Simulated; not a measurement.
## Molecular dynamics of C2H4I, charge +1

Input:

```yaml
crystal:
  periodic: [false, false, false]
  atoms:
    - { symbol: C, position_ang: [-0.566551, 0.408762, -0.008877] }
    - { symbol: C, position_ang: [0.587223, -0.448936, -0.101531] }
    - { symbol: I, position_ang: [1.778271, -0.980327, 1.38755] }
    - { symbol: H, position_ang: [-1.431725, -0.144122, -0.438879] }
    - { symbol: H, position_ang: [-0.43113, 1.232915, -0.744859] }
    - { symbol: H, position_ang: [-0.799853, 0.799852, 0.987909] }
    - { symbol: H, position_ang: [0.863775, -0.868144, -1.081313] }
total_charge: 1
basis:
  gaussian: { orbitals: def2-SVP }
hamiltonian:
  xc: pbe0
  dispersion: d4
md:
  timestep: 0.25
  n_steps: 150
  ensemble: nvt_nose_hoover
  temperature: 400.0
  initial_velocities: maxwell_boltzmann
  seed: 16764
  nose_hoover: { tau: 1.0, chain_length: 1 }
scf:
  lower_state_search: "off"
```

Command:

```bash
$ dft run input.yaml --threads 1 --pin off --max-ram 2048MiB --backend cpu --events-out ev --progress --plain --runs-dir out
```

It starts from a relaxed structure.

Output, in part (one step line in 3, the closing report, with atoms numbered from 0):

```
md step     0: t =     0.00 fs  T =   400.0 K  F+E_penalty+E_count = -10227.03219628 eV  E_kin = 0.258520 eV  conserved = -10226.77367628 eV  (14 SCF iters)
md step     3: t =     0.75 fs  T =   381.3 K  F+E_penalty+E_count = -10227.01883946 eV  E_kin = 0.246463 eV  conserved = -10226.77362947 eV  (16 SCF iters)
md step     6: t =     1.50 fs  T =   350.3 K  F+E_penalty+E_count = -10226.98445789 eV  E_kin = 0.226382 eV  conserved = -10226.77351998 eV  (16 SCF iters)
md step     9: t =     2.25 fs  T =   349.3 K  F+E_penalty+E_count = -10226.94051046 eV  E_kin = 0.225780 eV  conserved = -10226.77341405 eV  (16 SCF iters)
md step    12: t =     3.00 fs  T =   399.5 K  F+E_penalty+E_count = -10226.89524931 eV  E_kin = 0.258178 eV  conserved = -10226.77337285 eV  (16 SCF iters)
md step    15: t =     3.75 fs  T =   465.8 K  F+E_penalty+E_count = -10226.84863635 eV  E_kin = 0.301055 eV  conserved = -10226.77340038 eV  (16 SCF iters)
md step    18: t =     4.50 fs  T =   453.9 K  F+E_penalty+E_count = -10226.79403503 eV  E_kin = 0.293341 eV  conserved = -10226.77342397 eV  (16 SCF iters)
md step    21: t =     5.25 fs  T =   363.0 K  F+E_penalty+E_count = -10226.72905784 eV  E_kin = 0.234613 eV  conserved = -10226.77338019 eV  (16 SCF iters)
md step    24: t =     6.00 fs  T =   292.5 K  F+E_penalty+E_count = -10226.65902349 eV  E_kin = 0.189056 eV  conserved = -10226.77327460 eV  (16 SCF iters)
md step    27: t =     6.75 fs  T =   300.8 K  F+E_penalty+E_count = -10226.58870285 eV  E_kin = 0.194396 eV  conserved = -10226.77313235 eV  (16 SCF iters)
md step    30: t =     7.50 fs  T =   429.7 K  F+E_penalty+E_count = -10226.52136563 eV  E_kin = 0.277725 eV  conserved = -10226.77297181 eV  (16 SCF iters)
md step    33: t =     8.25 fs  T =   634.0 K  F+E_penalty+E_count = -10226.46801790 eV  E_kin = 0.409736 eV  conserved = -10226.77283777 eV  (15 SCF iters)
md step    36: t =     9.00 fs  T =   583.0 K  F+E_penalty+E_count = -10226.45161242 eV  E_kin = 0.376781 eV  conserved = -10226.77283765 eV  (15 SCF iters)
md step    39: t =     9.75 fs  T =   376.1 K  F+E_penalty+E_count = -10226.47638926 eV  E_kin = 0.243058 eV  conserved = -10226.77298927 eV  (16 SCF iters)
md step    42: t =    10.50 fs  T =   287.8 K  F+E_penalty+E_count = -10226.52192215 eV  E_kin = 0.185979 eV  conserved = -10226.77317717 eV  (15 SCF iters)
md step    45: t =    11.25 fs  T =   308.2 K  F+E_penalty+E_count = -10226.57221110 eV  E_kin = 0.199191 eV  conserved = -10226.77332208 eV  (15 SCF iters)
md step    48: t =    12.00 fs  T =   395.3 K  F+E_penalty+E_count = -10226.61804070 eV  E_kin = 0.255458 eV  conserved = -10226.77338663 eV  (16 SCF iters)
md step    51: t =    12.75 fs  T =   473.5 K  F+E_penalty+E_count = -10226.65246460 eV  E_kin = 0.306021 eV  conserved = -10226.77335957 eV  (16 SCF iters)
md step    54: t =    13.50 fs  T =   452.6 K  F+E_penalty+E_count = -10226.67596181 eV  E_kin = 0.292495 eV  conserved = -10226.77328729 eV  (16 SCF iters)
md step    57: t =    14.25 fs  T =   381.4 K  F+E_penalty+E_count = -10226.69921929 eV  E_kin = 0.246469 eV  conserved = -10226.77325703 eV  (16 SCF iters)
md step    60: t =    15.00 fs  T =   351.1 K  F+E_penalty+E_count = -10226.73053001 eV  E_kin = 0.226932 eV  conserved = -10226.77330589 eV  (16 SCF iters)
md step    63: t =    15.75 fs  T =   375.7 K  F+E_penalty+E_count = -10226.76800201 eV  E_kin = 0.242845 eV  conserved = -10226.77340373 eV  (16 SCF iters)
md step    66: t =    16.50 fs  T =   416.7 K  F+E_penalty+E_count = -10226.80199538 eV  E_kin = 0.269345 eV  conserved = -10226.77349409 eV  (15 SCF iters)
md step    69: t =    17.25 fs  T =   419.1 K  F+E_penalty+E_count = -10226.82157692 eV  E_kin = 0.270877 eV  conserved = -10226.77352827 eV  (15 SCF iters)
md step    72: t =    18.00 fs  T =   379.5 K  F+E_penalty+E_count = -10226.82406766 eV  E_kin = 0.245246 eV  conserved = -10226.77349233 eV  (15 SCF iters)
md step    75: t =    18.75 fs  T =   349.9 K  F+E_penalty+E_count = -10226.81756182 eV  E_kin = 0.226154 eV  conserved = -10226.77341307 eV  (15 SCF iters)
md step    78: t =    19.50 fs  T =   371.1 K  F+E_penalty+E_count = -10226.81381363 eV  E_kin = 0.239863 eV  conserved = -10226.77334116 eV  (15 SCF iters)
md step    81: t =    20.25 fs  T =   441.2 K  F+E_penalty+E_count = -10226.82161330 eV  E_kin = 0.285132 eV  conserved = -10226.77332614 eV  (15 SCF iters)
md step    84: t =    21.00 fs  T =   486.6 K  F+E_penalty+E_count = -10226.84150567 eV  E_kin = 0.314484 eV  conserved = -10226.77338091 eV  (15 SCF iters)
md step    87: t =    21.75 fs  T =   435.4 K  F+E_penalty+E_count = -10226.86416058 eV  E_kin = 0.281422 eV  conserved = -10226.77345720 eV  (15 SCF iters)
md step    90: t =    22.50 fs  T =   351.9 K  F+E_penalty+E_count = -10226.88070790 eV  E_kin = 0.227452 eV  conserved = -10226.77350177 eV  (16 SCF iters)
md step    93: t =    23.25 fs  T =   315.4 K  F+E_penalty+E_count = -10226.89023360 eV  E_kin = 0.203829 eV  conserved = -10226.77350913 eV  (16 SCF iters)
md step    96: t =    24.00 fs  T =   345.6 K  F+E_penalty+E_count = -10226.89516415 eV  E_kin = 0.223358 eV  conserved = -10226.77349819 eV  (16 SCF iters)
md step    99: t =    24.75 fs  T =   427.8 K  F+E_penalty+E_count = -10226.89644974 eV  E_kin = 0.276487 eV  conserved = -10226.77348509 eV  (15 SCF iters)
md step   102: t =    25.50 fs  T =   483.8 K  F+E_penalty+E_count = -10226.89267851 eV  E_kin = 0.312709 eV  conserved = -10226.77347264 eV  (15 SCF iters)
md step   105: t =    26.25 fs  T =   436.4 K  F+E_penalty+E_count = -10226.88369966 eV  E_kin = 0.282066 eV  conserved = -10226.77345901 eV  (15 SCF iters)
md step   108: t =    27.00 fs  T =   354.2 K  F+E_penalty+E_count = -10226.87330072 eV  E_kin = 0.228919 eV  conserved = -10226.77345673 eV  (16 SCF iters)
md step   111: t =    27.75 fs  T =   322.2 K  F+E_penalty+E_count = -10226.86407662 eV  E_kin = 0.208229 eV  conserved = -10226.77347392 eV  (16 SCF iters)
md step   114: t =    28.50 fs  T =   356.8 K  F+E_penalty+E_count = -10226.85349372 eV  E_kin = 0.230631 eV  conserved = -10226.77349568 eV  (16 SCF iters)
md step   117: t =    29.25 fs  T =   431.3 K  F+E_penalty+E_count = -10226.83482191 eV  E_kin = 0.278758 eV  conserved = -10226.77348738 eV  (16 SCF iters)
md step   120: t =    30.00 fs  T =   465.4 K  F+E_penalty+E_count = -10226.80278177 eV  E_kin = 0.300765 eV  conserved = -10226.77342099 eV  (16 SCF iters)
md step   123: t =    30.75 fs  T =   414.8 K  F+E_penalty+E_count = -10226.76319507 eV  E_kin = 0.268109 eV  conserved = -10226.77332697 eV  (16 SCF iters)
md step   126: t =    31.50 fs  T =   356.0 K  F+E_penalty+E_count = -10226.72967267 eV  E_kin = 0.230053 eV  conserved = -10226.77327390 eV  (16 SCF iters)
md step   129: t =    32.25 fs  T =   356.0 K  F+E_penalty+E_count = -10226.70910184 eV  E_kin = 0.230089 eV  conserved = -10226.77328253 eV  (16 SCF iters)
md step   132: t =    33.00 fs  T =   416.1 K  F+E_penalty+E_count = -10226.69839449 eV  E_kin = 0.268918 eV  conserved = -10226.77331617 eV  (16 SCF iters)
md step   135: t =    33.75 fs  T =   471.4 K  F+E_penalty+E_count = -10226.68965385 eV  E_kin = 0.304676 eV  conserved = -10226.77332848 eV  (16 SCF iters)
md step   138: t =    34.50 fs  T =   442.5 K  F+E_penalty+E_count = -10226.67790195 eV  E_kin = 0.286016 eV  conserved = -10226.77331750 eV  (16 SCF iters)
md step   141: t =    35.25 fs  T =   369.3 K  F+E_penalty+E_count = -10226.66534177 eV  E_kin = 0.238706 eV  conserved = -10226.77330918 eV  (16 SCF iters)
md step   144: t =    36.00 fs  T =   334.5 K  F+E_penalty+E_count = -10226.65581306 eV  E_kin = 0.216212 eV  conserved = -10226.77330558 eV  (16 SCF iters)
md step   147: t =    36.75 fs  T =   365.1 K  F+E_penalty+E_count = -10226.65042749 eV  E_kin = 0.235970 eV  conserved = -10226.77329591 eV  (16 SCF iters)
md step   150: t =    37.50 fs  T =   441.2 K  F+E_penalty+E_count = -10226.64813958 eV  E_kin = 0.285153 eV  conserved = -10226.77328371 eV  (16 SCF iters)
Total energy: -10226.64815974 eV, -375.8223879995 hartree
Atom 0 at    -0.633784     0.419940    -0.037757 Å, force     2.105601     1.006691    -0.272548 eV/Å
Atom 1 at     0.625218    -0.423452    -0.161647 Å, force    -1.026754     1.656416     0.263329 eV/Å
Atom 2 at     1.781904    -0.987888     1.395379 Å, force    -0.635643     0.081302    -0.978312 eV/Å
Atom 3 at    -1.558161    -0.131933     0.086736 Å, force    -0.651763    -0.832029    -0.421552 eV/Å
Atom 4 at    -0.672027     1.120032    -0.929760 Å, force    -0.242056    -0.982839     0.520612 eV/Å
Atom 5 at    -0.680505     1.081647     0.858630 Å, force     0.487012    -0.440069    -0.022883 eV/Å
Atom 6 at     1.002745    -0.534229    -1.217911 Å, force    -0.036397    -0.489472     0.911354 eV/Å
Dipole moment:    -0.570034     0.335832    -0.540045 e Å
```

All steps were run. The conserved energy stayed within 0.12 meV per atom of its start (net change 0.056 meV per atom), so the integration is sound. A run of 0.037 ps of so small a system gives no equilibrium averages. Limits of this set-up: the dipole of an ion depends on the origin.

The same pairs are bonded in the first frame and the last. Pairs count as bonded within 1.25 times the sum of covalent radii (0.12 Å more for H–H).

Last frame:

```xyz
7
Properties=species:S:1:pos:R:3
C -0.634 0.420 -0.038
C 0.625 -0.423 -0.162
I 1.782 -0.988 1.395
H -1.558 -0.132 0.087
H -0.672 1.120 -0.930
H -0.680 1.082 0.859
H 1.003 -0.534 -1.218
```

Run time: 13 min on 1 thread of AMD EPYC (Zen 3) (shared host), peak memory 0.17 GiB.
